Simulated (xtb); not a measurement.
xtb input (GFN2-xTB):

```bash
xtb mol.xyz --gfn 2 --sp --chrg -1 --uhf 0
```
mol.xyz:
```
3

As    -0.14653518    -0.20555075     0.32176302
F      1.33592544    -0.37212610    -0.58230773
F     -0.79862979     1.12581217    -0.59749001
```

End of the output:

```
         :::::::::::::::::::::::::::::::::::::::::::::::::::::
         ::                     SUMMARY                     ::
         :::::::::::::::::::::::::::::::::::::::::::::::::::::
         :: total energy             -12.052886052301 Eh    ::
         :: gradient norm              0.100021555218 Eh/a0 ::
         :: HOMO-LUMO gap              3.519642850669 eV    ::
         ::.................................................::
         :: SCC energy               -12.057913423998 Eh    ::
         :: -> isotropic ES            0.184423924689 Eh    ::
         :: -> anisotropic ES         -0.009014334696 Eh    ::
         :: -> anisotropic XC         -0.002941569091 Eh    ::
         :: -> dispersion             -0.001076834152 Eh    ::
         :: repulsion energy           0.005027371697 Eh    ::
         :: add. restraining           0.000000000000 Eh    ::
         :: total charge              -1.000000000000 e     ::
         :::::::::::::::::::::::::::::::::::::::::::::::::::::

           -------------------------------------------------
          |                Property Printout                |
           -------------------------------------------------

    * Orbital Energies and Occupations

         #    Occupation            Energy/Eh            Energy/eV
      -------------------------------------------------------------
         1        2.0000           -0.5276211             -14.3573
         2        2.0000           -0.5236458             -14.2491
         3        2.0000           -0.2942079              -8.0058
         4        2.0000           -0.2499362              -6.8011
         5        2.0000           -0.2383481              -6.4858
         6        2.0000           -0.2382780              -6.4839
         7        2.0000           -0.2277164              -6.1965
         8        2.0000           -0.2205202              -6.0007
         9        2.0000           -0.1919653              -5.2236
        10        2.0000           -0.0303997              -0.8272 (HOMO)
        11                          0.0989448               2.6924 (LUMO)
        12                          0.1451388               3.9494
        13                          0.3045856               8.2882
        14                          0.3105477               8.4504
        15                          0.3632806               9.8854
Note: The following floating-point exceptions are signalling: IEEE_DENORMAL
normal termination of xtb
        16                          0.5397880              14.6884
        17                          0.9017911              24.5390
      -------------------------------------------------------------
                  HL-Gap            0.1293445 Eh            3.5196 eV
             Fermi-level            0.0342725 Eh            0.9326 eV

     #   Z          covCN         q      C6AA      α(0)
     1  33 As       1.475    -0.188   245.360    29.533
     2   9 F        0.738    -0.406    13.601     4.355
     3   9 F        0.738    -0.406    13.601     4.355

 Mol. C6AA /au·bohr⁶  :        509.566763
 Mol. C8AA /au·bohr⁸  :      27445.761376
 Mol. α(0) /au        :         38.244353

Wiberg/Mayer (AO) data.
largest (>0.10) Wiberg bond orders for each atom

 ---------------------------------------------------------------------------
     #   Z sym  total        # sym  WBO       # sym  WBO       # sym  WBO
 ---------------------------------------------------------------------------
     1  33 As   1.985 --     3 F    0.993     2 F    0.993
     2   9 F    1.016 --     1 As   0.993
     3   9 F    1.016 --     1 As   0.993
 ---------------------------------------------------------------------------

Topologies differ in total number of bonds
Writing topology from bond orders to xtbtopo.mol

molecular dipole:
                 x           y           z       tot (Debye)
 q only:       -0.360      -0.505       0.790
   full:       -0.075      -0.105       0.165       0.532
molecular quadrupole (traceless):
                xx          xy          yy          xz          yz          zz
 q only:       -1.953       3.004       0.236       0.701       1.058       1.717
  q+dip:       -1.786       3.080       0.475       1.515       2.212       1.311
   full:       -1.031       1.680       0.198       0.617       0.909       0.833

           -------------------------------------------------
          | TOTAL ENERGY              -12.052886052301 Eh   |
          | GRADIENT NORM               0.100021555218 Eh/α |
          | HOMO-LUMO GAP               3.519642850669 eV   |
           -------------------------------------------------

------------------------------------------------------------------------
------------------------------------------------------------------------
 total:
 SCF:
```

This state (charge -1, singlet) is run at the relaxed geometry of the species with charge 0 and multiplicity 2.
